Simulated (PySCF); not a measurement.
Intended: C2H8GaN, singlet, at a GFN2-xTB geometry (such geometries of metal compounds can be far from the true shape), HF/6-31G (PySCF).

Input for PySCF:
```python
from pyscf import gto, scf

mol = gto.M(
    atom='''
Ga
C  1 2.033417
H  2 1.092736 1 110.399014
H  2 1.092097 3 108.407196 1 122.590269
H  2 1.092895 4 108.133259 3 -116.425030
C  1 2.032350 2 128.193424 4 7.613251
H  6 1.092862 1 110.917686 2 -65.822523
H  6 1.092259 7 108.344041 1 121.362411
H  6 1.092715 8 108.517970 7 -116.304090
N  1 1.825643 6 116.267560 8 -6.010967
H  10 1.012123 1 126.022803 6 1.013724
H  10 1.012398 11 108.519260 1 -179.631569
''',
    basis='6-31g',
    verbose=4,
)

mf = scf.RHF(mol)
mf.max_cycles = 200
mf.conv_tol = 1e-2
mf.kernel()
```

What the program printed (banner, timings and long lists left out):

```
PySCF version 2.14.0

[INPUT] verbose = 4
[INPUT] num. atoms = 12
[INPUT] num. electrons = 58
[INPUT] charge = 0
[INPUT] spin (= nelec alpha-beta = 2S) = 0
[INPUT] symmetry False subgroup None
[INPUT] Mole.unit = angstrom
[INPUT] Symbol           X                Y                Z      unit          X                Y                Z       unit  Magmom
[INPUT]  1 Ga     0.000000000000   0.000000000000   0.000000000000 AA    0.000000000000   0.000000000000   0.000000000000 Bohr   0.0
[INPUT]  2 C      2.033417000000   0.000000000000   0.000000000000 AA    3.842601227035   0.000000000000   0.000000000000 Bohr   0.0
[INPUT]  3 H      2.414296599212   0.000000000000   1.024208326758 AA    4.562359355980   0.000000000000   1.935473232071 Bohr   0.0
[INPUT]  4 H      2.436353250560   0.873061959675  -0.517765439135 AA    4.604040386252   1.649847993561  -0.978434876731 Bohr   0.0
[INPUT]  5 H      2.415877972105  -0.895868033207  -0.495543694258 AA    4.565347717648  -1.692945226514  -0.936441864903 Bohr   0.0
[INPUT]  6 C     -1.256638986145   1.253799602969  -0.989591600913 AA   -2.374703521265   2.369337864699  -1.870057100895 Bohr   0.0
[INPUT]  7 H     -1.169299679750   2.274414447314  -0.608718214989 AA   -2.209656152269   4.298020399177  -1.150310713364 Bohr   0.0
[INPUT]  8 H     -2.292496352396   0.929180251596  -0.868548151782 AA   -4.332190247594   1.755896195870  -1.641318132866 Bohr   0.0
[INPUT]  9 H     -1.024425361095   1.282536796248  -2.056960832851 AA   -1.935883367528   2.423643289585  -3.887092623046 Bohr   0.0
[INPUT] 10 N     -0.787080742663  -1.291955568772   1.021923224268 AA   -1.487367041552  -2.441442190086   1.931155014199 Bohr   0.0
[INPUT] 11 H     -1.782203896755  -1.444949340663   1.125440281228 AA   -3.367877262999  -2.730558517724   2.126773901074 Bohr   0.0
[INPUT] 12 H     -0.296227790000  -1.981639574980   1.577215094232 AA   -0.559789393586  -3.744756074311   2.980504567628 Bohr   0.0

nuclear repulsion = 272.236781650469
number of shells = 42
number of NR pGTOs = 188
number of NR cGTOs = 70
basis = 6-31g
ecp = {}

******** <class 'pyscf.scf.hf.RHF'> ********
method = RHF
initial guess = minao
damping factor = 0
level_shift factor = 0
DIIS = <class 'pyscf.scf.diis.CDIIS'>
diis_start_cycle = 1
diis_space = 8
diis_damp = 0
SCF conv_tol = 0.01
SCF conv_tol_grad = None
SCF max_cycles = 50
direct_scf = True
direct_scf_tol = 1e-13
<class 'pyscf.scf.hf.RHF'> does not have attributes  max_cycles
Set gradient conv threshold to 0.1
Initial guess from minao.
init E= -2057.24152741924
  HOMO = -0.278530018133688  LUMO = 0.0336022219256935  gap/eV = 8.49355
cycle= 1 E= -2057.71296896427  delta_E= -0.471  |g|= 0.327  |ddm|= 2.85
  HOMO = -0.333354857310273  LUMO = 0.108246913109386  gap/eV = 12.01660
cycle= 2 E= -2057.74604289419  delta_E= -0.0331  |g|= 0.14  |ddm|= 0.464
  HOMO = -0.373916348547533  LUMO = 0.100211689371642  gap/eV = 12.90168
cycle= 3 E= -2057.75096528315  delta_E= -0.00492  |g|= 0.0466  |ddm|= 0.148
  HOMO = -0.369072194395124  LUMO = 0.10230170979887  gap/eV = 12.82674
Extra cycle  E= -2057.75150765253  delta_E= -0.000542  |g|= 0.0263  |ddm|= 0.0669
converged SCF energy = -2057.75150765253
```

Task: Find the mistake and give the fix.

Result: mf.max_cycles is no attribute (max_cycle is), and conv_tol is loose. The run ends without an error, but with the wrong result: -2057.75151 Eh against -2057.75168 Eh for the correct input (0.110 kcal/mol). Mend: drop both lines.
```diff
 mf = scf.RHF(mol)
-mf.max_cycles = 200
-mf.conv_tol = 1e-2
 mf.kernel()
```
